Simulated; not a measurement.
Values are calculated unless marked as measured or tabulated.
Species: Xe I. Configuration: [Xe].

Level of theory: Dirac Kohn-Sham, LDA (Slater exchange, Perdew-Zunger correlation), spin-unpolarised, spherical densities, finite nucleus; Fermi nuclear charge, rms radius 4.7859 fm (a radial shooting solver on a logarithmic mesh with Libxc functionals).

Energy parts (eV):
part                       energy
total                 -202563.272
kinetic                215131.576
electron-nucleus      -492693.507
Hartree                 79929.277
exchange-correlation    -4930.617

Orbitals (lengths in bohr, moments of r in powers of bohr; r(max) is where P^2 peaks):
| orbital | occ. | eigenvalue (eV) | r(max) | <r^4> | <r^2> | <1/r> |
|---|---|---|---|---|---|---|
| 1s1/2 | 2 | -34306.67 | 0.01717 | 2.442e-06 | 0.0009653 | 58.05 |
| 2s1/2 | 2 | -5338.436 | 0.09720 | 0.0004123 | 0.01546 | 13.58 |
| 2p1/2 | 2 | -5018.250 | 0.07439 | 0.0002621 | 0.01140 | 13.57 |
| 2p3/2 | 4 | -4694.060 | 0.07929 | 0.0003168 | 0.01268 | 12.47 |
| 3s1/2 | 2 | -1091.491 | 0.2795 | 0.01759 | 0.1075 | 4.851 |
| 3p1/2 | 2 | -958.0990 | 0.2658 | 0.01666 | 0.1022 | 4.766 |
| 3p3/2 | 4 | -896.5517 | 0.2767 | 0.01928 | 0.1102 | 4.494 |
| 3d3/2 | 4 | -660.8292 | 0.2239 | 0.01547 | 0.09208 | 4.354 |
| 3d5/2 | 6 | -647.8063 | 0.2270 | 0.01620 | 0.09439 | 4.284 |
| 4s1/2 | 2 | -196.7590 | 0.6612 | 0.4967 | 0.5811 | 1.970 |
| 4p1/2 | 2 | -149.4997 | 0.6767 | 0.6114 | 0.6344 | 1.862 |
| 4p3/2 | 4 | -137.1122 | 0.7013 | 0.7099 | 0.6833 | 1.772 |
| 4d3/2 | 4 | -60.5632 | 0.7436 | 1.338 | 0.8877 | 1.527 |
| 4d5/2 | 6 | -58.5670 | 0.7522 | 1.409 | 0.9105 | 1.505 |
| 5s1/2 | 2 | -19.9556 | 1.618 | 23.62 | 3.906 | 0.7100 |
| 5p1/2 | 2 | -9.2670 | 1.844 | 55.32 | 5.731 | 0.5875 |
| 5p3/2 | 4 | -7.9991 | 1.933 | 69.48 | 6.394 | 0.5539 |
| 6s1/2 | 0 | -0.5041 | 5.253 | 6443 | 56.70 | 0.1869 |

The highest occupied level is 5p3/2 at -7.999 eV. The electron density at the nucleus is 2.705e+05 e/bohr^3. The density falls to 0.001 e/bohr^3 at r = 4.42 bohr.

Run time: the calculation behind this took 0.14 s of wall time on one thread (processor not recorded).
